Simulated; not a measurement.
Final energies of [W(O)F3]+ ([O]=[W+]([F])([F])[F]) in kcal/mol relative to the state "singlet", each level at its own relaxed geometry (unnamed code in def2-TZVP with def2 ECPs; open shells unrestricted; singlets unrestricted at PBE, unrestricted at r2SCAN, unrestricted at B3LYP (VWN5), unrestricted at PBE0). Saddle points were followed down their imaginary modes. A star marks a level that ends at another structure (bonds, symmetry or shape) than PBE0. These are local relaxations, not a global search.

The multiplicity alone is fixed; the levels may sit in different spatial states of the open shells.

The structure taken as zero, at PBE0/def2-TZVP with def2 ECPs:

```xyz
5

W     -0.0183    -0.0094     0.0215
O      0.9958     0.5121    -1.1720
F      1.0021    -0.8971     1.1931
F     -1.2251    -1.0650    -0.7728
F     -0.7545     1.4595     0.7302
```
Charge +1, spin multiplicity 1.

```
state                                                                  ends at PBE0 as    PBE  r2SCAN  B3LYP (VWN5)  PBE0
-------  -----------------------------------------------------------------------------  -----  ------  ------------  ----
singlet                                          bonds of the start, tetrahedral (C3v)    0.0     0.0           0.0   0.0
triplet  bonds of the start, four-coordinate with largest angles of 127° and 125° (Cs)  96.6*   91.0*         88.9*  89.0
```

* triplet, PBE: same bonds, four-coordinate with largest angles of 135° and 127° (C1); against PBE0: sorted bond angles differing by up to 14°.
* triplet, r2SCAN: same bonds, four-coordinate with largest angles of 135° and 129° (C1); against PBE0: sorted bond angles differing by up to 11°.
* triplet, B3LYP (VWN5): same bonds, four-coordinate with largest angles of 133° and 127° (C1); against PBE0: sorted bond angles differing by up to 8°.

Spin–orbit coupling is left out, which matters for heavy atoms.
